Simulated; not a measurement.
Relaxation of C2H3LiO2 (8 atoms, charge 0, multiplicity 1), to a largest force component of 0.02 eV/Å in at most 50 steps.

These are results of RKS BHLYP/6-31G* in the program, not measurements.

```xyz
8
Properties=species:S:1:pos:R:3
Li -0.226 -2.171 0.721
C -0.612 -0.374 0.323
O -1.541 0.679 0.345
C 0.586 -0.051 -0.190
O 0.942 1.203 -0.677
H -2.362 0.356 0.720
H -1.557 -0.740 0.723
H 1.845 1.178 -0.999
```

Q: Where does it end, and by what steps?

A: It converged. After 28 steps the energy has fallen by 4.454 eV; H6 moved furthest, 1.46 Å.

| step | energy less start (eV) | largest force component (eV/Å) | accepted |
| --- | --- | --- | --- |
| 0 | 0.0000 | 5.041 | yes |
| 1 | -1.9637 | 4.139 | yes |
| 2 | -3.6019 | 2.865 | yes |
| 3 | -3.9796 | 1.269 | yes |
| 4 | -3.9612 | 1.207 | no |
| 5 | -4.0967 | 0.200 | yes |
| 6 | -4.1083 | 0.160 | yes |
| 7 | -4.1177 | 0.525 | yes |
| 8 | -4.1245 | 0.565 | yes |
| 9 | -4.1409 | 0.148 | yes |
| 10 | -4.1134 | 1.776 | no |
| 11 | -4.1496 | 0.129 | yes |
| 12 | -4.1469 | 0.944 | no |
| 13 | -4.1550 | 0.153 | yes |
| 14 | -4.1599 | 0.243 | yes |
| 15 | -4.1647 | 0.551 | yes |
| 16 | -4.1689 | 0.870 | yes |
| 17 | -4.2023 | 0.458 | yes |
| 18 | -4.2410 | 0.716 | yes |
| 19 | -4.3014 | 0.747 | yes |
| 20 | -4.3841 | 0.355 | yes |
| 21 | -4.3927 | 1.031 | yes |
| 22 | -4.4074 | 0.798 | yes |
| 23 | -4.3915 | 0.748 | no |
| 24 | -4.4259 | 0.908 | yes |
| 25 | -4.4413 | 0.552 | yes |
| 26 | -4.4540 | 0.096 | yes |
| 27 | -4.4542 | 0.030 | yes |
| 28 | -4.4543 | 0.018 | yes |

```xyz
8
Properties=species:S:1:pos:R:3
Li 0.552 -2.079 0.285
C -0.987 -0.399 0.370
O -1.941 0.577 0.432
C 0.296 -0.243 -0.007
O 0.573 1.072 -0.342
H -1.500 1.385 0.153
H -1.407 -1.355 0.673
H 1.489 1.121 -0.599
```

Whether the end is a true minimum wasn't checked by a vibrational analysis.

Run time: 110 s on 1 thread of Intel(R) Xeon(R) Processor @ 2.70GHz, on a shared host, peak memory 0.16 GiB.
